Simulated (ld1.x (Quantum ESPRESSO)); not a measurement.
## Rn: excitation energies, all-electron against TM

ld1.x (Quantum ESPRESSO) 7.5 input, shortened:

```
&input
   title='Rn', zed=86., rel=1, dft='REVPBE', iswitch=3,
   config='[Rn] 6d-2'
 /
 &inputp
   pseudotype=2, tm=.true., lloc=-2, rcloc=1.20,
   nlcc=.true., rcore=0.80
 /
3
6S  1  0   2.00   0.00  1.55  1.55  0.0
6P  2  1   6.00   0.00  1.65  1.65  0.0
6D  3  2  -2.00  -0.05  1.60  1.60  0.0
 &test
   configts(1)='6s2 6p6'
 /
```

Energies are relative to the spin-unpolarised reference configuration 6s2 6p6; without spin polarisation the order of configurations can differ from experiment.

| valence configuration | charge | ΔE all-electron (eV) | error AE − PS (meV) |
| --- | --- | --- | --- |
| 6s2 6p4 | +2 | 32.034 | -147 |
| 6s2 6p5.5 | +0.5 | 4.823 | -9.7 |
| 6s1 6p6 | +1 | 26.658 | -170 |
| 6s2 6p2 | +4 | 101.179 | -563 |

Problem. What are ΔE and the potential's error for 6s2 6p3?

Solution. ΔE = 61.677 eV all-electron; the error (AE − PS) is -328 meV.

Problem. What are ΔE and the potential's error for 6s2 6p5?

Solution. ΔE = 11.703 eV all-electron; the error (AE − PS) is -37 meV.

Levels in the configuration 6s2 6p5:

| level | all-electron (eV) | pseudo (eV) |
| --- | --- | --- |
| 6s | -30.721 | -30.856 |
| 6p | -15.897 | -15.962 |

Note: ghost states, extra bound levels that the all-electron valence spectrum of the same l lacks: s at -110.7 eV, d at -86.1 eV, p at -21.5 eV. A true bound ghost makes a file unfit for plane-wave use.

Run time: the run behind this took 1.2 s of wall time on one thread (processor not recorded).
